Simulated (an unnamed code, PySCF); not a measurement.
Energy difference 5 R1 + R2 → 3 P1 + P2 + 2 P3, each structure at its B3LYP-D3(BJ)/def2-TZVP stationary point, reached from a drawn start (curvature not checked).
R1, H2 (SMILES [H][H]) (charge 0, multiplicity 1, Z-matrix in Å and degrees):
```
H
H 1 0.7440
```
P1: HCl (SMILES Cl), charge 0, multiplicity 1.
P2, NH3 (SMILES N) (charge 0, multiplicity 1):
```xyz
4

N      0.000     0.000     0.279
H      0.000     0.943    -0.093
H      0.817    -0.471    -0.093
H     -0.817    -0.471    -0.093
```
P3: SiH4 (SMILES [SiH4]), charge 0, multiplicity 1.
R2: Cl3H4NSi2 (SMILES [SiH3]N[Si](Cl)(Cl)Cl), charge 0, multiplicity 1.

P less R. No zero-point or thermal terms. One arrangement of each flexible species, with no search for the lowest.

Cores are frozen in the correlated methods.

Run with the unnamed code with Gaussian orbitals; PySCF for the D3/D4 terms. Each number belongs to the level named beside it.

One of these levels gives 80.85 kcal/mol for the reaction energy. Which one is it?
(A) CCSD(T)/cc-pV(D+d)Z
(B) BLYP-D3(BJ)/def2-TZVPP
(C) B3LYP/def2-TZVPP
(D) MP2/cc-pV(T+d)Z

D, MP2/cc-pV(T+d)Z. The others give 73.57 (BLYP-D3(BJ)/def2-TZVPP), 61.35 (B3LYP/def2-TZVPP), 51.02 (CCSD(T)/cc-pV(D+d)Z)
